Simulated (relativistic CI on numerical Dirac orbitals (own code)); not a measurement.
Method of calculation: Dirac-Coulomb-Breit CI, KLI orbitals optimised for each configuration, model QED (radiative potential, 1s self-energy scaled to tabulated hydrogen-like ionisation energies), unscaled Slater integrals (own radial code, finite nucleus).

Configurations in the expansion (outside the closed core [Ne]): 3s2.3p6.3d2, 3s2.3p5.3d3, 3s.3p6.3d3, 3s2.3p6.3d.4s, 3s2.3p6.3d.4p, 3s2.3p6.3d.4d, 3s2.3p5.3d2.4s, 3s2.3p6.3d.4f, 3s2.3p5.3d2.4p, 3s2.3p6.4s2, 3s2.3p5.3d2.4d, 3s2.3p6.4s.4p, 3s.3p6.3d2.4s, 3s2.3p6.3d.5s, 3s.3p6.3d2.4p, 3s2.3p6.3d.5p, 3s2.3p6.4p.4d, 3s2.3p6.3d.5d, 3s2.3p6.3d.5f, 3s2.3p6.3d.5g, 3s.3p6.3d.4s.4p, 3p6.3d4, 3p5.3d5, 3p5.3d4.4s, 3p6.3d3.4s, 3p5.3d3.4s2, 3s2.3p6.4s.4d, 3s2.3p5.4s2.4d, 3s2.3p6.4p2, 3s2.3p5.4s.4p2, 3s.3p6.3d.4s2, 3s.3p6.4s2.4p, 3s.3p6.4s2.4d. Double excitations out of closed p, d and f shells are left out; levels of such configurations are missing from the list, as are those of other unlisted configurations, and high levels can miss mixing partners. These lack a partner that the ground configuration has and come out too high: 3s2.3p5.3d2.4p, 3s2.3p5.3d2.4d.

At this charge energies of transitions that change n are usually good to better than 1 %, and those within a shell (Δn = 0) to a few per cent.

Outline of the computed level scheme of Bk LXXVIII. Lowest level of each configuration: 3s2.3p6.3d2 3F_2 at 0.000 eV; 3s2.3p5.3d3 3D°_2 at 393.768 eV.

Some strong electric-dipole decays among the lowest 45 levels: 3s2.3p5.3d3 3D°_1 → 3s2.3p6.3d2 3P_0 (4.1e+12 s⁻¹); 3s2.3p5.3d3 3F°_2 → 3s2.3p6.3d2 3F_2 (3.8e+12 s⁻¹); 3s2.3p5.3d3 3D°_1 → 3s2.3p6.3d2 3F_2 (3.8e+12 s⁻¹); 3s2.3p5.3d3 3G°_3 → 3s2.3p6.3d2 3F_2 (3.5e+12 s⁻¹); 3s2.3p5.3d3 3D°_3 → 3s2.3p6.3d2 3F_2 (8.5e+11 s⁻¹); 3s2.3p5.3d3 3D°_1 → 3s2.3p6.3d2 3F_2 (5.2e+11 s⁻¹); 3s2.3p5.3d3 3P°_2 → 3s2.3p6.3d2 3F_2 (5.1e+11 s⁻¹); 3s2.3p5.3d3 3D°_2 → 3s2.3p6.3d2 3P_1 (2.3e+11 s⁻¹).

LS names give the leading component of a level, which can be under half, so a name can repeat, a term be missing and a line seem to break the LS rules.

Cost: the calculation behind this took 2.6 s (wall time) on one thread of Intel Xeon 6975P-C (Granite Rapids). The host was shared, so the time is rough.
